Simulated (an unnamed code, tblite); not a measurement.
Series SiH2MeX: vertical IE (eV) at several levels, gas phase, relaxed structures; the unnamed code, xTB through tblite. Core potentials for I in the def2 sets, no spin–orbit coupling. Raw xTB energies of ions are shifted by several eV. A dash marks a value that wasn't run or was left out as unsound. The structures are stationary points that may keep the symmetry of their start. Remarks come from the PBE and PBE0 runs and from stability tests at other levels; not every state was tested. HOMO above LUMO (over both spins in singlets and doublets, within one spin in higher multiplets; at PBE or PBE0), or a gap under 0.15 eV within one spin, warns that the state may not be the lowest or that an electron is smeared out.

```csv
species,state,geometry,GFN1-xTB,PBE-D4/def2-TZVP,r2SCAN-D4/def2-TZVP,remarks
SiH2MeBr (CH5BrSi),singlet to doublet,r2SCAN-D4/def2-TZVP,14.98,–,10.38,"gap within one spin near zero at PBE or PBE0 (+1 doublet), HOMO above LUMO (+1 doublet)"
SiH2MeF (CH5FSi),singlet to doublet,PBE-D4/def2-TZVP,15.29,–,11.40,"gap within one spin near zero at PBE or PBE0 (+1 doublet), HOMO above LUMO (+1 doublet)"
SiH2MeCl (CH5ClSi),singlet to doublet,r2SCAN-D4/def2-TZVP,14.95,–,10.79,"gap within one spin near zero at PBE or PBE0 (+1 doublet), HOMO above LUMO (+1 doublet)"
SiH2MeI (CH5ISi),singlet to doublet,r2SCAN-D4/def2-TZVP,14.65,9.53,9.65,gap within one spin near zero at PBE or PBE0 (+1 doublet)
SiH2Me(NCO) (C2H5NOSi),singlet to doublet,PBE-D4/def2-SVP,15.13,10.14,10.28,gap within one spin near zero at PBE or PBE0 (+1 doublet)
SiH2Me(SiH3) (CH8Si2),singlet to doublet,r2SCAN-D4/def2-SVP,13.60,9.87,9.95,–
SiH2Me(vinyl) (C3H8Si),singlet to doublet,r2SCAN-D4/def2-SVP,14.60,9.67,9.69,–
SiH2Me(OMe) (C2H8OSi),singlet to doublet,r2SCAN-D4/def2-SVP,14.74,9.76,9.90,gap within one spin near zero at PBE or PBE0 (+1 doublet)
SiH2Me(NHMe) (C2H9NSi),singlet to doublet,PBE0-D4/def2-SVP,14.05,8.55,8.56,–
SiH2MeEt (C3H10Si),singlet to doublet,PBE-D4/def2-SVP,14.42,9.95,10.04,gap within one spin near zero at PBE or PBE0 (+1 doublet)
SiH2Me(NMeEt) (C4H13NSi),singlet to doublet,r2SCAN-D4/def2-SVP,13.53,7.91,–,–
SiH2Me(nBu) (C5H14Si),singlet to doublet,PBE-D4/def2-SVP,14.21,9.57,–,–
SiH2Me(NHtBu) (C5H15NSi),singlet to doublet,r2SCAN-D4/def2-SVP,13.85,8.25,–,–
SiH2Me(NEt2) (C5H15NSi),singlet to doublet,PBE-D4/def2-SVP,13.35,7.72,–,–
```

(1) Estimate the column for PBE0-D4/def2-TZVP.

(1) SiH2MeBr (CH5BrSi) 10.49; SiH2MeF (CH5FSi) 11.58; SiH2MeCl (CH5ClSi) 10.96; SiH2MeI (CH5ISi) 9.71; SiH2Me(NCO) (C2H5NOSi) 10.50; SiH2Me(SiH3) (CH8Si2) 10.04; SiH2Me(vinyl) (C3H8Si) 9.85; SiH2Me(OMe) (C2H8OSi) 10.10; SiH2Me(NHMe) (C2H9NSi) 8.71; SiH2MeEt (C3H10Si) 10.22; SiH2Me(NMeEt) (C4H13NSi) 8.03; SiH2Me(nBu) (C5H14Si) 9.93; SiH2Me(NHtBu) (C5H15NSi) 8.41; SiH2Me(NEt2) (C5H15NSi) 7.84.

Over the 7 species that have every level, the mean is 14.46 at GFN1-xTB, 9.64 at PBE-D4/def2-TZVP, 9.73 at r2SCAN-D4/def2-TZVP, 9.88 at PBE0-D4/def2-TZVP.

Timing: runs on various AMD EPYC, Arm Neoverse and Intel Xeon processors, plus one NVIDIA H100 GPU for 9 of the runs. For example: PBE0-D4/def2-TZVP single point in the unnamed code (42 runs, 8 to 22 atoms), 1.1 to 67 s each on 2 to 4 threads, plus one NVIDIA H100 GPU for 3 of the runs; r2SCAN-D4/def2-TZVP relaxation in the unnamed code (3 runs, 8 atoms), 6.5 to 9 s each on 4 threads; PBE-D4/def2-SVP relaxation in the unnamed code (4 runs, 10 to 22 atoms), 3.1 to 83 s each on 4 threads. Each time covers all that its run computed. The hosts and some GPUs were shared, and the unnamed code was a development build.
